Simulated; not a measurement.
A set of 12 reactions (ligand exchange), with CCSD(T)/CBS values in kJ/mol:

| reaction | ΔE |
| --- | --- |
| `B[SiH](O)C=O` + HCl → `O=C[SiH](O)Cl` + BH₃ | -125.1 |
| `[SiH3]S` + `O[Si](Cl)(Cl)Cl` → `[SiH3]O[Si](Cl)(Cl)Cl` + H₂S | -51.8 |
| `C[N]1[AlH][CH]1[SiH3]` + `OB(O)[TeH]` → `OB(O)[Te][SiH3]` + `C[N]1[CH2][AlH]1` | -61.9 |
| `C[CH2][Mg][NH2]` + H–F → `[NH2][Mg][F]` + `CC` | -209.3 |
| `CO[SiH2]N[SiH2]O` + H–F → `CO[SiH2]N[SiH2]F` + H₂O | -46.0 |
| `O[SiH2][AlH2]` + `[SiH3]CS` → `O[SiH2]SC[SiH3]` + `[AlH3]` | -71.6 |
| `[SiH3][AlH][Cl]` + `CC[Si]O` → `CC[Si]O[SiH3]` + `[AlH2][Cl]` | -86.0 |
| `CCOB(F)Cl` + HCl → `CCOB(Cl)Cl` + H–F | 53.5 |
| `B[S][GeH3]` + `CCO` → `CC[O][GeH3]` + `BS` | 16.9 |
| `[F][SnH]([SH])[Cl]` + HBr → `[F][SnH]([Cl])[Br]` + H₂S | -36.9 |
| `[BH2][AlH][CH2][SiH3]` + H₂Te → `[SiH3][CH2][AlH][TeH]` + BH₃ | -159.4 |
| `[F][GeH2][O][SiH3]` + `CN[SiH2]O` → `CN([SiH3])[SiH2]O` + `[OH][GeH2][F]` | 46.7 |

Program: an electronic-structure code. Geometries: PBE0-D4/def2-TZVP. ΔE: electronic, gas phase. CCSD(T)/CBS is the MP2 limit (def2-TZVPP, def2-QZVPP) plus CCSD(T) − MP2 in def2-TZVPP, frozen cores. This one scheme is used for every species. Functionals use def2-TZVPP. B3LYP here is the variant with VWN-RPA as its local correlation; programs differ in this. def2 core potentials past Kr. For Br, Ge, Mg, Sn, Te outer-core shells are correlated without core-valence functions, which leaves a few kJ/mol of doubt a bond. Scalar relativity is left out up to krypton. Each species was taken in one conformer, which may not be the lowest.

Task: Give the mean, mean absolute and largest difference (level minus CCSD(T)/CBS, kJ/mol) for: PBE-D4, B3LYP-D4, ωB97X-V, ωB97M-V, PBE, r2SCAN, PBE0, B3LYP, SCS-MP2/def2-TZVPP, CCSD/def2-TZVPP, CCSD(T)/def2-TZVPP, MP2/def2-QZVPP, MP2/CBS(def2), CCSD/CBS(def2). (Best estimate.)

Result: The calculation gave: 
| level | mean | mean absolute | largest |
| --- | --- | --- | --- |
| PBE-D4 | 7.9 | 9.8 | 28.1 |
| B3LYP-D4 | 0.4 | 3.5 | -10.2 |
| ωB97X-V | 1.0 | 3.5 | -11.6 |
| ωB97M-V | 0.0 | 3.2 | 6.9 |
| PBE | 9.3 | 11.0 | 32.9 |
| r2SCAN | 2.7 | 5.1 | -13.0 |
| PBE0 | 6.5 | 8.0 | 23.3 |
| B3LYP | 2.7 | 7.1 | -14.3 |
| SCS-MP2/def2-TZVPP | -3.3 | 4.9 | -12.2 |
| CCSD/def2-TZVPP | 1.4 | 4.1 | 9.0 |
| CCSD(T)/def2-TZVPP | 1.8 | 2.8 | 6.0 |
| MP2/def2-QZVPP | -5.0 | 5.5 | -14.3 |
| MP2/CBS(def2) | -5.4 | 6.3 | -17.1 |
| CCSD/CBS(def2) | -0.4 | 2.3 | -4.1 |

The largest T1 diagnostic in the set is 0.016, for `B[SiH](O)C=O` (customary mark 0.02).

CCSD(T)/CBS is a level of theory with its own doubt, and the functionals carry their triple-zeta basis error, so these figures describe this set and don't rank the functionals.

Wall-clock times of runs on species here (2 to 15 atoms): PBE-D4/def2-TZVPP single point (43 runs), 0.2 to 13 s each on 2 to 4 threads, plus one NVIDIA H100 GPU for 4 of the runs; CCSD(T)/def2-QZVPP single point (12 runs), 0.75 s to 4.8 min each on 2 to 4 threads, plus one NVIDIA H100 GPU for one of the runs; MP2/def2-QZVPP single point (31 runs), 3.2 to 66 s each on 2 to 4 threads, plus one NVIDIA H100 GPU for 5 of the runs; PBE0-D4/def2-TZVP vibrational analysis (35 runs), 0.8 s to 4.5 min each on 2 to 4 threads. They ran on various AMD EPYC, Arm Neoverse and Intel Xeon processors (where recorded). Some hosts and some GPUs were shared, and the program was a development build.
